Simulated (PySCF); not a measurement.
Isomers of C5H9NO2Si.

All values: PBE0/pcSseg-1 (PySCF) at GFN2-xTB geometries, gas phase, one conformer each.

(1) Rank by dipole moment, highest first.
A. `[SiH3:1][CH2:2][CH2:3][O:4][c:5]1[n:6][cH:7][cH:8][o:9]1` with Si1–C2–C3–O4 -175°, C2–C3–O4–C5 -73°, C3–O4–C5–N6 -2°
B. `[CH2:1]=[N:2][CH2:3][C@H:4]1[O:5][CH2:6][C:7](=[O:8])[SiH2:9]1` with C1–N2–C3–C4 137°, N2–C3–C4–O5 -89°, C3–C4–O5–C6 73°, C4–O5–C6–C7 33°, O5–C6–C7–O8 177°, C6–C7–Si9–C4 -15°
C. `[CH2:1]=[N:2][C:3](=[CH2:4])[O:5][SiH2:6][C:7]([CH3:8])=[O:9]` with C1–N2–C3–C4 41°, N2–C3–O5–Si6 0°, C3–O5–Si6–C7 47°, O5–Si6–C7–C8 -136°
D. `[H]/[N:1]=[CH:2]/[CH2:3][C@H:4]1[O:5][CH2:6][C:7](=[O:8])[SiH2:9]1` with N1–C2–C3–C4 13°, C2–C3–C4–O5 -153°, C3–C4–O5–C6 165°, C4–O5–C6–C7 -41°, O5–C6–C7–O8 -165°, C6–C7–Si9–C4 5°
E. `[SiH3:1][CH2:2][O:3][CH2:4][c:5]1[n:6][cH:7][cH:8][o:9]1` with Si1–C2–O3–C4 175°, C2–O3–C4–C5 -72°, O3–C4–C5–N6 76°
F. `[OH:1][c:2]1[cH:3][n:4][c:5]([CH2:6][CH2:7][SiH3:8])[o:9]1` with H–O1–C2–C3 178°, N4–C5–C6–C7 -102°, C5–C6–C7–Si8 -57°

(2) Rank by HOMO–LUMO gap, highest first.
A. `[CH3:1][O:2][CH2:3][c:4]1[cH:5][n:6][o:7][c:8]1[SiH3:9]` with C1–O2–C3–C4 169°, O2–C3–C4–C5 164°
B. `[SiH3:1][CH2:2][O:3][CH2:4][c:5]1[n:6][cH:7][cH:8][o:9]1` with Si1–C2–O3–C4 175°, C2–O3–C4–C5 -72°, O3–C4–C5–N6 76°
C. `[CH2:1]=[CH:2][O:3][SiH2:4][CH2:5][C:6](=[O:7])[N:8]=[CH2:9]` with C1–C2–O3–Si4 0°, C2–O3–Si4–C5 180°, O3–Si4–C5–C6 176°, Si4–C5–C6–O7 80°, C5–C6–N8–C9 -110°
D. `[CH2:1]=[CH:2][C@@H:3]1[CH2:4][Si@H:5]([C:6]([NH2:7])=[O:8])[O:9]1` with C1–C2–C3–C4 -117°, C4–Si5–C6–N7 -76°, Si5–C6–N7–H -9° and -175°
E. `[H]/[N:1]=[CH:2]/[CH2:3][C@H:4]1[O:5][CH2:6][C:7](=[O:8])[SiH2:9]1` with N1–C2–C3–C4 13°, C2–C3–C4–O5 -153°, C3–C4–O5–C6 165°, C4–O5–C6–C7 -41°, O5–C6–C7–O8 -165°, C6–C7–Si9–C4 5°
F. `[CH3:1][C:2](=[O:3])[O:4][CH2:5][C@H:6]([SiH3:7])[C:8]#[N:9]` with C1–C2–O4–C5 -177°, C2–O4–C5–C6 173°, O4–C5–C6–Si7 -33°

(3) Rank by the highest IAO charge on any atom, highest value first.
A. `[CH2:1]=[CH:2][C@@H:3]1[CH2:4][Si@H:5]([C:6]([NH2:7])=[O:8])[O:9]1` with C1–C2–C3–C4 -117°, C4–Si5–C6–N7 -76°, Si5–C6–N7–H -9° and -175°
B. `[CH2:1]=[N:2][CH2:3][C@H:4]1[O:5][CH2:6][C:7](=[O:8])[SiH2:9]1` with C1–N2–C3–C4 137°, N2–C3–C4–O5 -89°, C3–C4–O5–C6 73°, C4–O5–C6–C7 33°, O5–C6–C7–O8 177°, C6–C7–Si9–C4 -15°
C. `[CH2:1]=[CH:2][O:3][SiH2:4][CH2:5][C:6](=[O:7])[N:8]=[CH2:9]` with C1–C2–O3–Si4 0°, C2–O3–Si4–C5 180°, O3–Si4–C5–C6 176°, Si4–C5–C6–O7 80°, C5–C6–N8–C9 -110°
D. `[H]/[N:1]=[CH:2]/[CH2:3][C@H:4]1[O:5][CH2:6][C:7](=[O:8])[SiH2:9]1` with N1–C2–C3–C4 13°, C2–C3–C4–O5 -153°, C3–C4–O5–C6 165°, C4–O5–C6–C7 -41°, O5–C6–C7–O8 -165°, C6–C7–Si9–C4 5°
E. `[OH:1][c:2]1[cH:3][n:4][c:5]([CH2:6][CH2:7][SiH3:8])[o:9]1` with H–O1–C2–C3 178°, N4–C5–C6–C7 -102°, C5–C6–C7–Si8 -57°
F. `[CH2:1]=[N:2][C:3](=[CH2:4])[O:5][SiH2:6][C:7]([CH3:8])=[O:9]` with C1–N2–C3–C4 41°, N2–C3–O5–Si6 0°, C3–O5–Si6–C7 47°, O5–Si6–C7–C8 -136°

Results:

(1) D (6.64 D), B (3.52 D), C (2.61 D), F (2.28 D), E (1.69 D), A (0.45 D).

(2) F (8.30 eV), B (6.94 eV), A (6.75 eV), D (6.09 eV), C (5.95 eV), E (4.26 eV).

(3) A (+1.074 e), C (+1.029 e), F (+0.931 e), D (+0.685 e), B (+0.646 e), E (+0.591 e).

All values together:

| SMILES | μ (D) | HOMO (eV) | LUMO (eV) | lowest IAO charge (e) | highest IAO charge (e) | lowest Hirshfeld charge (e) | highest Hirshfeld charge (e) |
| --- | --- | --- | --- | --- | --- | --- | --- |
| C=C[C@@H]1C[Si@H](C(N)=O)O1 | 3.16 | -7.01 | -0.92 | -0.686 (O) | +1.074 (Si) | -0.295 (O) | +0.432 (Si) |
| O[C@H](C[SiH3])c1ncco1 | 2.02 | -7.29 | -0.26 | -0.552 (C) | +0.590 (Si) | -0.222 (O) | +0.300 (Si) |
| C=NC[C@H]1OCC(=O)[SiH2]1 | 3.52 | -6.31 | -1.46 | -0.394 (O) | +0.646 (Si) | -0.234 (O) | +0.291 (Si) |
| [SiH3]COCc1ncco1 | 1.69 | -7.29 | -0.35 | -0.389 (O) | +0.624 (Si) | -0.183 (N) | +0.315 (Si) |
| Oc1cnc(CC[SiH3])o1 | 2.28 | -6.34 | 0.18 | -0.532 (C) | +0.591 (Si) | -0.199 (N) | +0.293 (Si) |
| C=CO[SiH2]CC(=O)N=C | 3.21 | -7.12 | -1.17 | -0.601 (C) | +1.029 (Si) | -0.275 (O) | +0.413 (Si) |
| [SiH3]CCOc1ncco1 | 0.45 | -6.61 | 0.41 | -0.555 (C) | +0.604 (Si) | -0.211 (N) | +0.326 (Si) |
| C=NC(=C)O[SiH2]C(C)=O | 2.61 | -6.61 | -1.75 | -0.578 (O) | +0.931 (Si) | -0.233 (O) | +0.379 (Si) |
| [H]/N=C/C[C@H]1OCC(=O)[SiH2]1 | 6.64 | -5.45 | -1.18 | -0.405 (O) | +0.685 (Si) | -0.252 (O) | +0.268 (Si) |
| C=C1O[Si@@H](N)C=C[C@@H]1O | 1.72 | -6.58 | -0.79 | -0.853 (N) | +1.219 (Si) | -0.324 (N) | +0.426 (Si) |
| CC(=O)OC[C@H]([SiH3])C#N | 4.85 | -8.45 | -0.15 | -0.477 (C) | +0.635 (Si) | -0.254 (O) | +0.320 (Si) |
| COCc1cnoc1[SiH3] | 4.95 | -7.34 | -0.59 | -0.375 (O) | +0.625 (Si) | -0.116 (N) | +0.297 (Si) |

Conformers: `[CH2:1]=[CH:2][C@@H:3]1[CH2:4][Si@H:5]([C:6]([NH2:7])=[O:8])[O:9]1` with C1–C2–C3–C4 -117°, C4–Si5–C6–N7 -76°, Si5–C6–N7–H -9° and -175°; `[OH:1][C@H:2]([CH2:3][SiH3:4])[c:5]1[n:6][cH:7][cH:8][o:9]1` with H–O1–C2–C3 76°, O1–C2–C3–Si4 180°, O1–C2–C5–N6 35°; `[CH2:1]=[N:2][CH2:3][C@H:4]1[O:5][CH2:6][C:7](=[O:8])[SiH2:9]1` with C1–N2–C3–C4 137°, N2–C3–C4–O5 -89°, C3–C4–O5–C6 73°, C4–O5–C6–C7 33°, O5–C6–C7–O8 177°, C6–C7–Si9–C4 -15°; `[SiH3:1][CH2:2][O:3][CH2:4][c:5]1[n:6][cH:7][cH:8][o:9]1` with Si1–C2–O3–C4 175°, C2–O3–C4–C5 -72°, O3–C4–C5–N6 76°; `[OH:1][c:2]1[cH:3][n:4][c:5]([CH2:6][CH2:7][SiH3:8])[o:9]1` with H–O1–C2–C3 178°, N4–C5–C6–C7 -102°, C5–C6–C7–Si8 -57°; `[CH2:1]=[CH:2][O:3][SiH2:4][CH2:5][C:6](=[O:7])[N:8]=[CH2:9]` with C1–C2–O3–Si4 0°, C2–O3–Si4–C5 180°, O3–Si4–C5–C6 176°, Si4–C5–C6–O7 80°, C5–C6–N8–C9 -110°; `[SiH3:1][CH2:2][CH2:3][O:4][c:5]1[n:6][cH:7][cH:8][o:9]1` with Si1–C2–C3–O4 -175°, C2–C3–O4–C5 -73°, C3–O4–C5–N6 -2°; `[CH2:1]=[N:2][C:3](=[CH2:4])[O:5][SiH2:6][C:7]([CH3:8])=[O:9]` with C1–N2–C3–C4 41°, N2–C3–O5–Si6 0°, C3–O5–Si6–C7 47°, O5–Si6–C7–C8 -136°; `[H]/[N:1]=[CH:2]/[CH2:3][C@H:4]1[O:5][CH2:6][C:7](=[O:8])[SiH2:9]1` with N1–C2–C3–C4 13°, C2–C3–C4–O5 -153°, C3–C4–O5–C6 165°, C4–O5–C6–C7 -41°, O5–C6–C7–O8 -165°, C6–C7–Si9–C4 5°; `[CH2:1]=[C:2]1[O:3][Si@@H:4]([NH2:5])[CH:6]=[CH:7][C@@H:8]1[OH:9]` with O3–Si4–N5–H 24° and -114°, C7–C8–O9–H 47°, C1–C2–O3–Si4 172°, C2–O3–Si4–N5 -148°, O3–Si4–C6–C7 33°, C6–C7–C8–O9 56°; `[CH3:1][C:2](=[O:3])[O:4][CH2:5][C@H:6]([SiH3:7])[C:8]#[N:9]` with C1–C2–O4–C5 -177°, C2–O4–C5–C6 173°, O4–C5–C6–Si7 -33°; `[CH3:1][O:2][CH2:3][c:4]1[cH:5][n:6][o:7][c:8]1[SiH3:9]` with C1–O2–C3–C4 169°, O2–C3–C4–C5 164°.

Cost: 12 timed runs behind this (PBE0/pcSseg-1 NMR shielding; inputs of 18 atoms) needed 20 s to 1.7 min of wall time each (median 65 s), on one thread of various AMD EPYC, Arm Neoverse and Intel Xeon processors. The hosts were shared, so the times are rough.
